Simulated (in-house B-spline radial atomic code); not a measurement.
**RPA and G0W0 on CAM-B3LYP: Pa8+**

Configuration [Xe] 4f14 5d10 6s2 6p3, highest spin, mean-field start CAM-B3LYP. Computed with an all-electron radial atomic-structure program (B-spline basis): all electrons, scalar-relativistic (spin-free one-electron X2C), finite nucleus, each spin shell either full or empty, empty states to l = 9 with an (l + 1/2)⁻⁴ tail; G0W0 by contour deformation at full frequency.

Without the two-electron picture change, the correlation of inner shells comes somewhat too large for so heavy an element.

Spin-orbit coupling, left out, splits p levels strongly here.

Command:
```bash
python run_gw.py task.json out
```
Settings (radii: box in bohr, nucleus in fm):
```
Z                        91
electrons                83
configuration            [Xe] 4f14 5d10 6s2 6p3
hamiltonian              x2c
method                   camb3lyp
lmax                     9
rms_radius               5.69952
spin_polarised           True
box_radius               7.7
intervals                65
```

Time taken, with all properties: 14 s on 1 thread of Arm Neoverse N1, with other jobs on the host.

Energies (hartree):

| term | value |
| --- | --- |
| mean-field total | -27202.42484 |
| Hartree-Fock functional on these orbitals | -27193.87341 |
| direct second order | -8.4431 |
| second-order exchange | 2.092 |
| SOSEX correction | 1.9944 |

What is the RPA correlation energy, and what remains with SOSEX?

RPA gives -7.5765 hartree (-2.48 eV per electron); RPA + SOSEX gives -5.5822, and the second-order doubles -6.3511 hartree (no singles). SOSEX takes back 26 % of the RPA value.

Quasi-particle levels (eV):

```
  level  occupied  mean field  Σx - vxc     Σc  QP weight     G0W0
  6p up       yes     -114.49     -3.22      ?          ?        ?
6s down       yes     -139.11     -0.57  -3.19      0.972  -142.86
6p down        no     -105.05      5.85  -2.84      0.962  -102.04
```

G0W0 = mean field + (Σx - vxc) + Σc, with Σc (partial-wave tail included) taken at the quasi-particle energy. Only the outer levels were computed. Levels of low weight are left out.

Where does G0W0 put 6p up?

At -118.71 eV, with Σc = -1.00 eV and a quasi-particle weight of 0.964. The tabulated removal energy is 111 ± 2.2 eV (NIST, tabulated theory); the calculation leaves out spin-orbit coupling, Breit and QED terms, and what these don't explain is the method's own error.
